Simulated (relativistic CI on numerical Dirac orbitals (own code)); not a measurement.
Electric-dipole lines of Es LIII

These numbers are calculated, not measured: Dirac-Coulomb-Breit CI, orbitals from a KLI potential per configuration, model QED, unscaled Slater integrals (own radial code, finite nucleus).

CI space (outside the closed core [Ar] 3d10): 4s2 4p6 4d10 4f, 4s2 4p6 4d9 4f2, 4s2 4p5 4d10 4f2, 4s2 4p6 4d10 5s, 4s2 4p6 4d10 5p, 4s 4p6 4d10 4f2, 4s2 4p6 4d9 4f 5s, 4s2 4p6 4d10 5d, 4s2 4p6 4d9 4f 5p, 4s2 4p6 4d10 5f, 4s2 4p6 4d10 5g, 4s2 4p6 4d10 6s, 4s2 4p5 4d10 4f 5s, 4s2 4p6 4d10 6p, 4s2 4p6 4d9 4f 5f, 4s2 4p6 4d10 6d, 4s2 4p6 4d10 6f, 4s 4p6 4d10 5s2, 4s2 4p6 4d10 7s, 4s2 4p6 4d10 7p, 4s 4p6 4d10 4f 5p, 4s 4p6 4d10 5p2, 4s2 4p6 4d10 8s, 4p6 4d10 4f3, 4p6 4d9 4f4, 4p5 4d10 4f4, 4p6 4d9 4f3 5s. Double excitations out of closed p, d and f shells are left out; levels of such configurations are missing from the list, as are those of other unlisted configurations, and high levels can miss mixing partners. These lack a partner that the ground configuration has and come out too high: 4s2 4p6 4d9 4f 5p, 4s2 4p5 4d10 4f 5s, 4s2 4p6 4d9 4f 5f.

| λ vac (Å) | Lower | Upper | A (s⁻¹) | log gf | S velocity/length |
| --- | --- | --- | --- | --- | --- |
| 9.5682 | 4s2 4p6 4d10 4f 2F°_5/2 [1] | 4s2 4p6 4d10 5g 2G_7/2 [346] | 6.69e+13 | 0.87 | 0.90 |
| 9.5899 | 4s2 4p6 4d10 4f 2F°_7/2 [2] | 4s2 4p5 4d10 4f 5s 2F_7/2 [357] | 1.25e+13 | 0.14 | 0.91 |
| 9.6596 | 4s2 4p6 4d10 4f 2F°_7/2 [2] | 4s2 4p5 4d10 4f 5s 2G_9/2 [350] | 2.22e+13 | 0.49 | 0.92 |
| 9.7244 | 4s2 4p6 4d10 4f 2F°_7/2 [2] | 4s2 4p6 4d10 5g 2G_9/2 [347] | 5.10e+13 | 0.86 | 0.89 |
| 10.682 | 4s2 4p6 4d10 4f 2F°_5/2 [1] | 4s2 4p6 4d9 4f 5p 2G_7/2 [263] | 8.87e+12 | 0.08 | 1.00 |
| 10.700 | 4s2 4p6 4d10 4f 2F°_7/2 [2] | 4s2 4p6 4d9 4f 5p 2G_9/2 [289] | 8.61e+12 | 0.17 | 1.00 |
| 11.480 | 4s2 4p6 4d10 4f 2F°_7/2 [2] | 4s2 4p6 4d9 4f 5p 2F_7/2 [235] | 8.84e+12 | 0.15 | 0.93 |
| 26.765 | 4s2 4p6 4d10 4f 2F°_5/2 [1] | 4s2 4p6 4d9 4f2 2F_5/2 [103] | 1.25e+13 | 0.91 | 0.70 |
| 26.906 | 4s2 4p6 4d10 4f 2F°_5/2 [1] | 4s2 4p6 4d9 4f2 2D_3/2 [101] | 6.57e+12 | 0.45 | 0.70 |
| 26.934 | 4s2 4p6 4d10 4f 2F°_7/2 [2] | 4s2 4p6 4d9 4f2 2D_5/2 [109] | 1.13e+13 | 0.87 | 0.70 |
| 27.007 | 4s2 4p6 4d10 4f 2F°_7/2 [2] | 4s2 4p6 4d9 4f2 2F_7/2 [108] | 1.19e+13 | 1.02 | 0.70 |
| 27.056 | 4s2 4p6 4d10 4f 2F°_5/2 [1] | 4s2 4p6 4d9 4f2 2D_3/2 [98] | 4.43e+12 | 0.29 | 0.69 |
| 27.584 | 4s2 4p6 4d10 4f 2F°_7/2 [2] | 4s2 4p6 4d9 4f2 2G_9/2 [106] | 7.79e+12 | 0.95 | 0.71 |
| 28.262 | 4s2 4p6 4d10 4f 2F°_5/2 [1] | 4s2 4p6 4d9 4f2 2G_7/2 [85] | 6.01e+12 | 0.76 | 0.70 |
| 32.640 | 4s2 4p6 4d9 4f2 2L_17/2 [23] | 4s2 4p5 4d10 4f2 2K°_15/2 [128] | 2.18e+12 | 0.75 | 0.87 |
| 32.685 | 4s2 4p6 4d9 4f2 2K_13/2 [6] | 4s2 4p5 4d10 4f2 2I°_11/2 [114] | 2.25e+12 | 0.64 | 0.87 |
| 32.718 | 4s2 4p6 4d9 4f2 4K_15/2 [16] | 4s2 4p5 4d10 4f2 4I°_13/2 [122] | 2.20e+12 | 0.69 | 0.88 |
| 32.800 | 4s2 4p6 4d9 4f2 4I_11/2 [9] | 4s2 4p5 4d10 4f2 4H°_9/2 [116] | 1.64e+12 | 0.42 | 0.87 |
| 32.812 | 4s2 4p6 4d9 4f2 4H_13/2 [21] | 4s2 4p5 4d10 4f2 4G°_11/2 [125] | 2.00e+12 | 0.59 | 0.88 |
| 32.919 | 4s2 4p6 4d10 4f 2F°_5/2 [1] | 4s2 4p6 4d9 4f2 2G_7/2 [51] | 1.19e+12 | 0.19 | 0.67 |

Terms are leading LS components. Brackets give the number of a level in order of energy, since labels repeat. The list gives strong lines, with weight on those to low levels, among the lowest 400 of 3043 levels, so that lines to higher ones, which can be the strongest, are missing. Levels whose partners in the same complex of configurations lie outside the list can be far off, and so can their lines. Rates are taken at the computed energies, electric ones in the length gauge. A velocity-to-length ratio far from 1 marks an uncertain rate.

At this charge energies of transitions that change n are usually good to better than 1 %, and those within a shell (Δn = 0) to a few per cent.

LS names give the leading component of a level, which can be under half, so a name can repeat, a term be missing and a line seem to break the LS rules.

Cost: the calculation behind this took 4.8 s on one thread of Intel Xeon Platinum 8259CL (Skylake/Cascade Lake). The host was shared, so the time is rough.
